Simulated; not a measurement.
Reaction (redistribution): `[CH3][Al]([NH2])[SH]` + `[NH2][In]([Cl])[O][SiH3]` → `[CH3][Al]([NH2])[NH2]` + `[SiH3][O][In]([SH])[Cl]`

Computed with an electronic-structure code on PBE0-D4/def2-TZVP structures; ΔE is electronic, products minus reactants. CCSD(T)/CBS adds triple-zeta CCSD(T) − MP2 to the extrapolated MP2 energy (def2 sets, frozen cores). This one scheme is used for every species. DFT in def2-TZVPP. B3LYP here is the variant with VWN-RPA as its local correlation; programs differ in this. def2 core potentials past Kr. For In outer-core shells are correlated without core-valence functions, which leaves a few kJ/mol of doubt a bond. One conformer a species, not always the lowest.

| level | ΔE (eV) |
| --- | --- |
| r2SCAN-D4 | -0.51 |
| B3LYP-D4 | -0.55 |
| ωB97X-V | -0.49 |
| ωB97M-V | -0.52 |
| r2SCAN | -0.51 |
| HF/def2-TZVPP | -0.58 |
| MP2/def2-TZVPP | -0.49 |
| SCS-MP2/def2-QZVPP | -0.50 |

Problem. What does CCSD(T)/CBS give? (An estimate is asked.)

Solution. Computed: -0.49 eV. The listed levels differ from it by -0.02, -0.06, 0.00, -0.03, -0.02, -0.09, 0.00, -0.01 eV.

Largest T1 diagnostic among the species: 0.014.

In def2-TZVPP, CCSD(T) changes the Hartree–Fock value by +0.10 eV (the triples alone add +0.02 eV) and MP2 changes it by +0.10 eV.

CCSD(T)/CBS has its own doubt, a few kJ/mol and more with outer-core shells, so smaller differences from it don't rank the levels.

Wall times of runs on species here (9 to 11 atoms): PBE0-D4/def2-TZVPP single point (4 runs), 1.9 to 7 s each; wB97X-V/def2-TZVPP single point (4 runs), 5.5 to 15 s each; wB97M-V/def2-TZVPP single point (4 runs), 7 to 22 s each; PBE0-D4/def2-TZVP vibrational analysis (3 runs), 95 s to 3.5 min each. They ran on 2 to 4 threads of AMD EPYC 7R13 or Arm Neoverse V1 (where recorded). Some hosts were shared, and the program was a development build.
